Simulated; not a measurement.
Reactions of C3H9LiOSi (`[Li][O][Si](C)(C)C`).

Isolated molecules relaxed with PBE0-D4/def2-TZVP; ΔE leaves out vibrations. CCSD(T)/CBS is the MP2 limit (def2-TZVPP, def2-QZVPP) plus CCSD(T) − MP2 in def2-TZVPP, frozen cores. This one scheme is used for every species. Functionals use def2-TZVPP. For Br, Li outer-core shells are correlated without core-valence functions, which leaves a few kJ/mol of doubt a bond. Scalar relativity is left out up to krypton. Each species was taken in one conformer, which may not be the lowest.

| reaction | MP2/CBS(def2) (kJ/mol) | ωB97M-V (kJ/mol) | ωB97X-V (kJ/mol) | B2PLYP (kJ/mol) |
| --- | --- | --- | --- | --- |
| `[Li][O][Si](C)(C)C` + `O=C/C=C\O` → `[Li-]1[O]C=CC=[O+]1` + trimethylsilanol | -115 | -124 | -126 | -124 |
| `[Li][O][Si](C)(C)C` + CH₄ → tetramethylsilane + `[Li][OH]` | 141 | 141 | 141 | 147 |
| `[Li][O][Si](C)(C)C` + HBr → `[Li][Br]` + trimethylsilanol | -86 | -89 | -91 | -84 |
| `[Li][O][Si](C)(C)C` + `NN` → `C[Si](C)(C)NN` + `[Li][OH]` | 84 | 84 | 84 | 89 |
| `[Li][O][Si](C)(C)C` + NH₃ → `C[Si](C)(C)N` + `[Li][OH]` | 83 | 83 | 83 | 86 |
| `[Li][O][Si](C)(C)C` + dimethylamine → `[Li][N](C)C` + trimethylsilanol | 131 | 126 | 129 | 129 |

(1) Give the CCSD(T)/CBS values in the same order. (Best estimate.)

Largest T1 diagnostic: 0.018, for `O=C/C=C\O`.

## Answers

(1) The calculation gave: -117, 143, -86, 87, 86, 131 kJ/mol.

Wall-clock times of runs on species here (2 to 18 atoms): PBE0-D4/def2-TZVPP single point (15 runs), 0.25 to 9 s each on 2 to 8 threads, plus one NVIDIA H100 GPU for 2 of the runs; PBE0-D4/def2-TZVP vibrational analysis (13 runs), 1.7 s to 3.9 min each on 2 to 8 threads, plus one NVIDIA H100 GPU for 2 of the runs. They ran on AMD EPYC 7R13 or Arm Neoverse V2 (where recorded). Some hosts and some GPUs were shared with other jobs. The program was a development build.
